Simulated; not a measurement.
Reactions of `OC(S)=[CH][AlH2]`.

Gas-phase electronic energies from the program, PBE0-D4/def2-TZVP geometries. CCSD(T)/CBS adds triple-zeta CCSD(T) − MP2 to the extrapolated MP2 energy (def2 sets, frozen cores). This one scheme is used for every species. Double bonds are as drawn, so ΔE can hold a change between cis and trans. Functionals use def2-TZVPP. For Ge outer-core shells are correlated without core-valence functions, which leaves a few kJ/mol of doubt a bond. Scalar relativity is left out up to krypton. Each species was taken in one conformer, which may not be the lowest.

| reaction | MP2/CBS(def2) (eV) | ωB97X-V (eV) | CCSD/CBS(def2) (eV) |
| --- | --- | --- | --- |
| `O/C(S)=[CH]/[AlH2]` + `F[SiH](F)[GeH3]` → `F[SiH](F)[AlH2]` + `O/C(S)=[CH]\[GeH3]` | 0.58 | 0.54 | 0.53 |
| `O/C(S)=[CH]/[AlH2]` + `[SiH3]N[SiH3]` → `[AlH2][N]([SiH3])[SiH3]` + `C=C(O)S` | -0.83 | -0.80 | -0.85 |
| `O/C(S)=[CH]/[AlH2]` + `[OH][AlH2]` → `[AlH2][O][AlH2]` + `C=C(O)S` | -1.39 | -1.40 | -1.45 |
| `O/C(S)=[CH]/[AlH2]` + `C#C[SiH2][GeH3]` → `C#C[SiH2][AlH2]` + `O/C(S)=[CH]\[GeH3]` | 0.53 | 0.49 | 0.48 |
| `O/C(S)=[CH]/[AlH2]` → `C=[C](S)[AlH][OH]` | -2.07 | -1.87 | -2.05 |
| `O/C(S)=[CH]/[AlH2]` + `C=C=C[SiH3]` → `C=C=[C]([AlH2])[SiH3]` + `C=C(O)S` | -0.18 | -0.13 | -0.16 |
| `O/C(S)=[CH]/[AlH2]` + `C#[C][GeH3]` → `C#[C][AlH2]` + `O/C(S)=[CH]\[GeH3]` | -0.17 | -0.14 | -0.18 |
| `O/C(S)=[CH]/[AlH2]` + H₂ → `C=C(O)S` + `[AlH3]` | 0.22 | 0.08 | 0.05 |
| `O/C(S)=[CH]/[AlH2]` + GeH₄ → `O/C(S)=[CH]\[GeH3]` + `[AlH3]` | 0.35 | 0.37 | 0.35 |
| `O/C(S)=[CH]/[AlH2]` + `C#CSC` → `CSC#[C][AlH2]` + `C=C(O)S` | -0.48 | -0.47 | -0.51 |

Q: Give the CCSD(T)/CBS values in the same order. (Best estimate.)

A: Computed: 0.54, -0.85, -1.41, 0.48, -2.03, -0.16, -0.18, 0.12, 0.35, -0.51 eV.

Largest T1 diagnostic: 0.013, for `C=[C](S)[AlH][OH]`.

Wall-clock times of runs on species here (2 to 12 atoms): PBE0-D4/def2-TZVPP single point (21 runs), 0.05 to 7.5 s each on 2 to 4 threads; wB97X-V/def2-TZVPP single point (21 runs), 0.15 to 17 s each on 2 to 4 threads; CCSD(T)/def2-TZVPP single point (21 runs), 0.1 s to 4.9 min each on 2 to 4 threads, plus one NVIDIA H100 GPU for one of the runs; PBE0-D4/def2-TZVP vibrational analysis (18 runs), 0.15 s to 4.5 min each on 2 to 4 threads. They ran on various Arm Neoverse and Intel Xeon processors (where recorded). Some hosts and some GPUs were shared, so the times are rough. The program was a development build.
